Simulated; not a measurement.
The numbers below are computed, except where a source is named.
Th V, 86 electrons, occupied as [Rn]. Code: a radial shooting solver on a logarithmic mesh with Libxc functionals. Model: Dirac Kohn-Sham, BLYP, spin-unpolarised, spherical densities, finite nucleus; Fermi nuclear charge, rms radius 5.7848 fm.

Unscreened Slater integrals over Kohn-Sham orbitals (eV). Large and small components are both included.

| integral | value |
|---|---|
| F0(6p3/2,6p3/2) | 13.084 |
| F2(6p3/2,6p3/2) | 7.2079 |
| F0(6p3/2,6p1/2) | 13.742 |
| G2(6p3/2,6p1/2) | 7.2067 |
| F0(6p3/2,6s1/2) | 14.275 |
| G1(6p3/2,6s1/2) | 8.6429 |
| F0(6p3/2,5d5/2) | 15.873 |
| F2(6p3/2,5d5/2) | 5.3793 |
| G1(6p3/2,5d5/2) | 1.6022 |
| G3(6p3/2,5d5/2) | 1.5446 |
| F0(6p1/2,6p1/2) | 14.570 |
| F0(6p1/2,6s1/2) | 15.255 |
| G1(6p1/2,6s1/2) | 10.502 |
| F0(6p1/2,5d5/2) | 17.381 |
| G3(6p1/2,5d5/2) | 2.3079 |
| F0(6s1/2,6s1/2) | 16.085 |
| F0(6s1/2,5d5/2) | 18.805 |
| G2(6s1/2,5d5/2) | 3.5234 |
| F0(5d5/2,5d5/2) | 26.001 |
| F2(5d5/2,5d5/2) | 13.792 |
| F4(5d5/2,5d5/2) | 9.3807 |

Cost: the calculation behind this needed 0.19 s of wall time on one thread (processor not recorded).
